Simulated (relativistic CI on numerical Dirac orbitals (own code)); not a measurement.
Radial parameters of U XLIII

Method of calculation: Dirac-Coulomb-Breit CI, orbitals from a KLI potential per configuration, a model potential for QED, unscaled Slater integrals (own radial code, finite nucleus).

Slater integrals F^k, G^k are unscaled and averaged over j, outside the closed core [Ar] 3d10; ζ comes from projecting the Hamiltonian with its Breit term on Σ l·s of the shell.

- 4s²4p⁶4d¹⁰4f⁴: F^2(4f,4f) = 346810, F^4(4f,4f) = 227150, F^6(4f,4f) = 166480, ζ(4f) = 32698 cm⁻¹; <r>(4f) = 0.3058, <r^2>(4f) = 0.1064 (bohr units).
- 4s²4p⁶4d¹⁰4f³5s: F^2(4f,4f) = 349300, F^4(4f,4f) = 228880, F^6(4f,4f) = 167780, ζ(4f) = 33242, G^3(4f,5s) = 44991 cm⁻¹; <r>(4f) = 0.3039, <r^2>(4f) = 0.1051, <r>(5s) = 0.5485, <r^2>(5s) = 0.336 (bohr units).
- 4s²4p⁵4d¹⁰4f⁵: ζ(4p) = 1.4094e+06, F^2(4f,4f) = 346270, F^4(4f,4f) = 226770, F^6(4f,4f) = 166190, F^2(4p,4f) = 313870, G^2(4p,4f) = 249520, G^4(4p,4f) = 182850, ζ(4f) = 32376 cm⁻¹; <r>(4p) = 0.3225, <r^2>(4p) = 0.1181, <r>(4f) = 0.3062, <r^2>(4f) = 0.1067 (bohr units).

Averages of the first 10 configurations, taken without configuration mixing, which lowers the lowest level and can move excited configurations by several eV; other configurations of the list can lie among them:

| Configuration | Parity | States | Average energy above the lowest level (eV) |
| --- | --- | --- | --- |
| 4s²4p⁶4d¹⁰4f⁴ | even | 1001 | 42.7 |
| 4s²4p⁶4d¹⁰4f³5s | odd | 728 | 408.0 |
| 4s²4p⁵4d¹⁰4f⁵ | even | 12012 | 765.6 |
| 4s²4p⁶4d¹⁰4f²5s² | even | 91 | 788.8 |
| 4s4p⁶4d¹⁰4f⁵ | odd | 4004 | 1106.5 |
| 4s²4p⁶4d¹⁰4f²5s5p | odd | 1092 | 924.9 |
| 4s²4p⁶4d¹⁰4f³5d | odd | 3640 | 707.5 |
| 4s²4p⁶4d¹⁰4f²5p² | even | 1365 | 1069.0 |
| 4s²4p⁶4d⁹4f³5s² | odd | 3640 | 1122.4 |
| 4s²4p⁶4d¹⁰4f³6s | odd | 728 | 1002.1 |

Timing: the calculation behind this took 1.3 s of wall time on one thread (processor not recorded).
